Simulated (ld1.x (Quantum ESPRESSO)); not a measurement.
## silicon TM: all-electron and pseudo phase curves

silicon (Si), norm-conserving Troullier–Martins (Kleinman–Bylander form), made with ld1.x (Quantum ESPRESSO) 7.5 (LDA (PZ), scalar-relativistic). Core [He], reference 2s2 2p6 3s2 3p2. Waves: 2s (bound): rc 0.45 bohr; 2p (bound): rc 1.00 bohr. Local part: the p channel. Core correction: none.

Occupied shells without a wave of their own: 3p, 3s. They enter only through the test configuration that unscreens the potential.

The phase is arctan(r·u′/u) with u = r·R(r), unwrapped; energies in Ry, scanned from -12 to 5 Ry. A pole is an energy at which the radial function vanishes at the test radius. The pseudo phase is shifted by a multiple of π to meet the all-electron one at the reference energy, and phase errors are pseudo minus all-electron; the curves can meet again beyond the range given. Levels narrower than the energy grid can be missing from the lists of poles.

Problem. For each channel, where are the poles, and over which energies does the pseudopotential scatter like the atom?

Solution.

| channel | radius (bohr) | reference energy (Ry) | poles, all-electron | poles, pseudo | unbroken range about the reference energy with phases within 0.05 rad | phase error 1 Ry above the reference energy (rad) |
| --- | --- | --- | --- | --- | --- | --- |
| s | 1.10 | -10.20 | -9.02 | -9.00 | below -0.6 | +0.003 |
| p | 1.10 | -7.03 | -5.98 | -5.94 | below -0.6 | +0.006 |

The potential misses its own reference levels by up to 0.8 eV.

Phases in the p channel:

```tsv
E (Ry)	all-electron	pseudo
-12.00	1.223	1.232
-11.76	1.215	1.224
-11.52	1.205	1.215
-11.28	1.194	1.204
-11.04	1.183	1.193
-10.80	1.169	1.180
-10.56	1.154	1.166
-10.32	1.136	1.149
-10.08	1.115	1.129
-9.84	1.091	1.105
-9.60	1.061	1.077
-9.36	1.024	1.041
-9.12	0.976	0.995
-8.88	0.913	0.935
-8.64	0.826	0.850
-8.40	0.699	0.726
-8.16	0.504	0.534
-7.92	0.197	0.228
-7.68	-0.236	-0.215
-7.44	-0.683	-0.675
-7.20	-1.011	-1.010
-6.96	-1.221	-1.221
-6.72	-1.357	-1.355
-6.48	-1.450	-1.447
-6.24	-1.517	-1.512
-6.00	-1.567	-1.561
-5.76	-1.607	-1.599
-5.52	-1.640	-1.631
-5.28	-1.667	-1.656
-5.04	-1.690	-1.678
-4.80	-1.711	-1.697
-4.56	-1.729	-1.714
-4.32	-1.746	-1.730
-4.08	-1.761	-1.743
-3.84	-1.775	-1.756
-3.60	-1.788	-1.768
-3.36	-1.801	-1.779
-3.12	-1.813	-1.790
-2.88	-1.825	-1.800
-2.64	-1.837	-1.810
-2.40	-1.849	-1.820
-2.16	-1.861	-1.829
-1.92	-1.872	-1.838
-1.68	-1.884	-1.848
-1.44	-1.896	-1.857
-1.20	-1.908	-1.866
-0.96	-1.921	-1.876
-0.72	-1.934	-1.885
-0.48	-1.947	-1.895
-0.24	-1.961	-1.905
0.00	-1.976	-1.915
0.24	-1.991	-1.925
0.48	-2.007	-1.936
0.72	-2.024	-1.947
0.96	-2.043	-1.959
1.20	-2.062	-1.971
1.44	-2.083	-1.983
1.68	-2.105	-1.996
1.92	-2.129	-2.010
2.16	-2.155	-2.024
2.40	-2.183	-2.039
2.64	-2.213	-2.055
2.88	-2.247	-2.072
3.12	-2.283	-2.090
3.36	-2.324	-2.110
3.60	-2.368	-2.130
3.84	-2.417	-2.152
4.08	-2.471	-2.176
4.32	-2.531	-2.201
4.56	-2.598	-2.229
4.80	-2.671	-2.258
```

Timing: the run behind this needed 1 s on one thread (processor not recorded).
